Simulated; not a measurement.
Program: an electronic-structure code. Geometries: PBE0-D4/def2-TZVP. ΔE: electronic, gas phase. CBS: MP2 limit from def2 TZ/QZ plus the TZ coupled-cluster correction, frozen cores. Functionals use def2-TZVPP. B3LYP here is the variant with VWN-RPA as its local correlation; programs differ in this. One conformer a species, not always the lowest. Close contacts that the SMILES don't draw, and that count in the energies: H···B 1.31 Å in `B[Si](B)(C)[SiH3]`.

Consider the redistribution: `B[Si](B)(C)[SiH3]` + `F[SiH2]C(F)[SiH3]` → `BC([SiH3])[SiH2]F` + `B[Si](C)(F)[SiH3]`.

`B[Si](B)(C)[SiH3]`:

Z-matrix (Å, degrees):
```
Si
B 1 2.167
B 1 2.304 2 92.6
Si 1 2.347 2 53.8 3 -31.2
H 1 1.479 2 116.4 3 101.3
H 1 1.680 2 37.2 3 156.1
H 1 1.485 2 110.9 3 -131.6
H 2 1.200 1 113.4 3 -72.5
H 2 1.200 1 122.6 3 132.3
H 3 1.203 1 88.3 2 85.2
H 3 1.197 1 121.3 2 -151.7
C 4 1.875 1 112.9 2 -105.4
H 12 1.093 4 110.9 1 22.5
H 12 1.094 4 109.3 1 140.4
H 12 1.091 4 111.2 1 -99.6
```

`F[SiH2]C(F)[SiH3]`:

```xyz
11

F    -1.562   -1.544    0.963
Si   -1.072   -1.103   -0.497
C    -0.281    0.601   -0.343
F     0.056    0.991   -1.656
Si    1.263    0.705    0.754
H    -2.249   -1.051   -1.395
H    -0.081   -2.094   -0.978
H    -1.027    1.312    0.033
H     2.283   -0.258    0.268
H     1.813    2.083    0.712
H     0.858    0.357    2.140
```

`BC([SiH3])[SiH2]F`:

Cartesian coordinates in Å:
```
B -1.464 0.204 -0.863
C -0.276 -0.530 -0.224
Si -0.195 -0.120 1.621
Si 1.324 0.138 -0.899
F 1.265 0.226 -2.499
H -2.372 -0.391 -1.365
H -1.489 1.403 -0.862
H -0.307 -1.620 -0.325
H -0.607 1.284 1.863
H 1.200 -0.299 2.116
H -1.084 -1.040 2.374
H 2.448 -0.763 -0.553
H 1.558 1.509 -0.385
```

`B[Si](C)(F)[SiH3]`:

Cartesian coordinates in Å:
```
B -1.694 -0.842 -0.855
Si -0.173 -0.483 0.378
C -0.436 0.952 1.547
F 0.229 -1.769 1.270
Si 1.653 -0.021 -1.051
H -2.118 -1.936 -1.081
H -2.152 0.070 -1.482
H -0.675 1.856 0.982
H -1.260 0.750 2.234
H 0.463 1.142 2.137
H 1.397 1.248 -1.786
H 1.868 -1.106 -2.047
H 2.896 0.139 -0.246
```

```
             level  ΔE (kcal/mol)  difference from CCSD(T)/CBS
            PBE-D4          -48.4                         17.8
         r2SCAN-D4          -57.2                          9.0
           PBE0-D4          -55.9                         10.3
          B3LYP-D4          -65.5                          0.7
           ωB97X-V          -65.8                          0.4
           ωB97M-V          -63.5                          2.7
            B2PLYP          -67.1                         -0.9
               PBE          -48.9                         17.3
            r2SCAN          -57.3                          8.9
              PBE0          -56.3                          9.9
             B3LYP          -66.4                         -0.2
     HF/def2-TZVPP          -97.0                        -30.8
    MP2/def2-TZVPP          -65.1                          1.1
SCS-MP2/def2-TZVPP          -70.4                         -4.2
   CCSD/def2-TZVPP          -71.3                         -5.1
CCSD(T)/def2-TZVPP          -66.0                          0.2
     HF/def2-QZVPP          -97.6                        -31.4
    MP2/def2-QZVPP          -65.4                          0.8
SCS-MP2/def2-QZVPP          -71.0                         -4.8
      HF/CBS(def2)          -97.7                        -31.5
     MP2/CBS(def2)          -65.3                          0.9
    CCSD/CBS(def2)          -71.5                         -5.3
       CCSD(T)/CBS          -66.2                            0
```

Largest T1 diagnostic among the species: 0.013.

In def2-TZVPP, CCSD(T) changes the Hartree–Fock value by +31.0 kcal/mol (the triples alone add +5.3 kcal/mol) and MP2 changes it by +31.9 kcal/mol. The D4 term adds +0.8 kcal/mol with B3LYP and +0.4 kcal/mol with PBE0; it sums over pairs of atoms, weighted by their polarisabilities, and B3LYP, whose exchange is more repulsive, gets the larger term. From PBE to PBE0 (25 % exact exchange), in def2-TZVPP and without D4, ΔE moves by −7.4 kcal/mol.

CCSD(T)/CBS has its own doubt, a few kJ/mol and more with outer-core shells, so smaller differences from it don't rank the levels.

Wall times of runs on species here (11 to 15 atoms): PBE-D4/def2-TZVPP single point (4 runs), 2.7 to 4 s each; r2SCAN-D4/def2-TZVPP single point (4 runs), 5.5 to 7.5 s each; B97M-V/def2-TZVPP single point (2 runs), 7 to 9.5 s each; wB97M-V/def2-TZVPP single point (4 runs), 14 to 18 s each; PBE0-D4/def2-TZVP relaxation (4 runs), 26 to 60 s each; CCSD(T)/def2-TZVPP single point (4 runs), 3.3 to 16 min each. They ran on 4 threads of Arm Neoverse V1 or Arm Neoverse V2 (where recorded). Some hosts were shared with other jobs. The program was a development build.
